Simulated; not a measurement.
Reactions of BClGaH₃S, SMILES `B[S][GaH][Cl]`.

Isolated molecules relaxed with PBE0-D4/def2-TZVP; ΔE leaves out vibrations. CBS: MP2 limit from def2 TZ/QZ plus the TZ coupled-cluster correction, frozen cores. This one scheme is used for every species. For Ga, Se outer-core shells are correlated without core-valence functions, which leaves a few kJ/mol of doubt a bond. Scalar relativity is left out up to krypton. Each species was taken in one conformer, which may not be the lowest.

**Question.** Order these by ΔE at CCSD(T)/CBS, lowest first. (An estimate is asked.)
A. `B[S][GaH][Cl]` + `CC[SiH2]C` → `B[SiH](C)CC` + `[SH][GaH][Cl]`
B. `B[S][GaH][Cl]` + H₂O → `[OH][GaH][Cl]` + `BS`
C. `B[S][GaH][Cl]` + `C=NC` → `B/C=N/C` + `[SH][GaH][Cl]`
D. `B[S][GaH][Cl]` + `[AlH2][Se][SiH3]` → `[SiH3][Se][GaH][Cl]` + `B[S][AlH2]`
E. `B[S][GaH][Cl]` + `C=CC[SiH3]` → `C=C[CH2][GaH][Cl]` + `BS[SiH3]`
F. `B[S][GaH][Cl]` + `OBF` → `BOBF` + `[SH][GaH][Cl]`
G. `B[S][GaH][Cl]` + `CBNC` → `BN(C)BC` + `[SH][GaH][Cl]`

**Answer.** F (-6.5 kcal/mol), G (-3.8 kcal/mol), D (-0.3 kcal/mol), B (+4.6 kcal/mol), E (+7.5 kcal/mol), C (+19.4 kcal/mol), A (+27.4 kcal/mol).

Largest T1 diagnostic: 0.015, for `BS`.

Wall-clock times of runs on species here: PBE0-D4/def2-TZVP vibrational analysis (17 runs), 0.8 s to 3.9 min each. They ran on 2 to 4 threads of various AMD EPYC, Arm Neoverse and Intel Xeon processors (where recorded), plus one NVIDIA H100 GPU for one of the runs. Some shared hosts and GPUs; development build.
